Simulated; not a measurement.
Born–Oppenheimer molecular dynamics of H$_{3}$O$_{4}$Si (8 atoms, charge -1, multiplicity 1). It starts from a relaxed structure.

Level of theory: RKS PBE/STO-3G.

* ensemble: NVE (Milne-controlled integrator)
* time step: 1 fs
* steps asked: 400
* starting velocities drawn for: 50 K
* masses: H 3.016 u
* seed: 283915

First frame:

```xyz
8
Properties=species:S:1:pos:R:3
O -1.532 0.177 0.889
Si -0.153 0.013 0.108
O 1.398 0.033 1.020
O 0.282 1.220 -1.156
O 0.120 -1.499 -0.830
H 1.133 0.685 1.789
H -0.676 1.482 -1.473
H -0.572 -2.112 -0.347
```

Problem. What does the run give?

Solution. The run went to its last step.

```yaml
steps_done: 400
time_covered: 400 fs
mean_temperature_over_the_second_half: 65 K
spread_of_the_potential_energy_over_the_second_half: 1.8 meV per atom
mean_potential_energy_of_the_second_half_above_the_start: -1.5 meV per atom
```

The conserved energy stayed within 0.0012 meV per atom of its start (net change -0.00075 meV per atom), so the integration is sound. The system heated up, since it started high on the potential surface and ran downhill. A run of 0.4 ps of so small a system gives no equilibrium averages. Limits of this set-up: minimal basis, an anion without diffuse functions, the dipole of an ion depends on the origin.

Problem. What happens to the structure?

Solution. The same pairs are bonded in the first frame and the last. Pairs count as bonded within 1.25 times the sum of covalent radii (0.12 Å more for H–H). This is one draw of velocities; another would differ in detail.

Problem. How do temperature and energy run in time?

Solution. 
| time (fs) | T (K) | potential energy less start (eV) | conserved less start (meV/atom) |
| --- | --- | --- | --- |
| 0.0 | 50 | 0.000 | 0.00 |
| 13.0 | 30 | 0.016 | 0.00 |
| 26.0 | 28 | 0.017 | 0.00 |
| 39.0 | 22 | 0.021 | 0.00 |
| 52.0 | 24 | 0.020 | 0.00 |
| 65.0 | 39 | 0.009 | 0.00 |
| 78.0 | 27 | 0.018 | 0.00 |
| 91.0 | 29 | 0.016 | 0.00 |
| 104.0 | 24 | 0.020 | 0.00 |
| 117.0 | 26 | 0.019 | 0.00 |
| 130.0 | 36 | 0.011 | 0.00 |
| 143.0 | 37 | 0.010 | 0.00 |
| 156.0 | 55 | -0.004 | 0.00 |
| 169.0 | 56 | -0.005 | 0.00 |
| 182.0 | 57 | -0.006 | 0.00 |
| 195.0 | 52 | -0.002 | 0.00 |
| 208.0 | 43 | 0.005 | 0.00 |
| 221.0 | 47 | 0.002 | 0.00 |
| 234.0 | 49 | 0.001 | 0.00 |
| 247.0 | 58 | -0.007 | 0.00 |
| 260.0 | 65 | -0.012 | 0.00 |
| 273.0 | 65 | -0.012 | 0.00 |
| 286.0 | 76 | -0.020 | 0.00 |
| 299.0 | 107 | -0.044 | 0.00 |
| 312.0 | 101 | -0.039 | 0.00 |
| 325.0 | 76 | -0.020 | 0.00 |
| 338.0 | 53 | -0.002 | 0.00 |
| 351.0 | 47 | 0.002 | 0.00 |
| 364.0 | 64 | -0.011 | 0.00 |
| 377.0 | 71 | -0.016 | 0.00 |
| 390.0 | 63 | -0.010 | 0.00 |

The run took 7.3 min on 1 thread of Arm Neoverse V1, on a shared host, peak memory 0.078 GiB.
